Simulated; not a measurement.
Coulomb parameter of the 3d shell of neutral manganese in the model configuration [Ar] 3d3.5 4s2 4p1.5, as a second difference U = [E(n + 0.5) + E(n - 0.5) - 2 E(n)] / (0.5)^2 with all orbitals relaxed. "Bare": the charge of the atom changes with n. "Screened": the 4p shell takes up the change at fixed total charge, which measures U(3d,3d) + U(4p,4p) - 2 U(3d,4p). Calculated with a radial shooting solver on a logarithmic mesh with Libxc functionals: scalar-relativistic Kohn-Sham, LDA (Slater exchange, Perdew-Wang correlation), spin-unpolarised, spherical densities, point nucleus. Estimate both.

Answer. U(bare) = 13.530 eV, U(screened by 4p) = 5.892 eV, against the Slater integral F0(3d,3d) = 23.858 eV with frozen orbitals. The step up makes a negative ion, whose loosely bound charge lowers the bare value.

Run times: 5 timed runs behind this needed 0.06 to 0.07 s of wall time each (median 0.06 s), on one thread (processor not recorded).
